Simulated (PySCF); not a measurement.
Structure with atom numbers: `[CH3:1][CH2:2][c:3]1[cH:4][cH:5][cH:6][cH:7][c:8]1[CH3:9]`; H(Xn) means a hydrogen on atom n.

Geometry: PBE0-D3(BJ)/def2-SVP; GIAO shifts from PySCF, gas phase, non-relativistic, averaged over equivalent atoms.

At PBE/pcSseg-1 (213 basis functions, 54 s wall time on 1 thread of an Arm Neoverse V1, shared host):
| atoms | δ (ppm) |
| --- | --- |
| C3 | 146.3 |
| C8 | 138.3 |
| C7 | 133.4 |
| C4 | 131.9 |
| C5 | 129.8 |
| C6 | 129.2 |
| C2 | 32.0 |
| C9 | 22.1 |
| C1 | 18.0 |
| H(C5) | 7.16 |
| H(C7) | 7.12 |
| H(C6) | 7.11 |
| H(C4) | 7.10 |
| H(C2) | 2.53 |
| H(C9) | 2.33 |
| H(C1) | 1.09 |

Shifts are taken against calculated references (same method and geometry level): 13C (180.03 ppm), 1H (31.20 ppm) against TMS.

What do these become at PBE0/pcSseg-1?

Answers


| atoms | δ at PBE0/pcSseg-1 | change |
| --- | --- | --- |
| C3 | 148.2 | +1.9 |
| C8 | 140.4 | +2.1 |
| C7 | 135.7 | +2.3 |
| C4 | 134.5 | +2.6 |
| C5 | 132.1 | +2.3 |
| C6 | 131.6 | +2.4 |
| C2 | 30.0 | -2.0 |
| C9 | 21.5 | -0.6 |
| C1 | 17.8 | -0.2 |
| H(C5) | 7.27 | +0.11 |
| H(C7) | 7.23 | +0.11 |
| H(C6) | 7.22 | +0.11 |
| H(C4) | 7.22 | +0.12 |
| H(C2) | 2.48 | -0.05 |
| H(C9) | 2.34 | +0.01 |
| H(C1) | 1.10 | +0.01 |

References, each an isolated molecule treated in the same way: 13C (σref 184.41) and 1H (σref 31.27) vs TMS.

The largest change is at C4 (aromatic CH). Cost: 213 basis functions, 38 s wall time on 1 thread of an Arm Neoverse V1, shared host. The order of the carbon signals is the same at both levels.
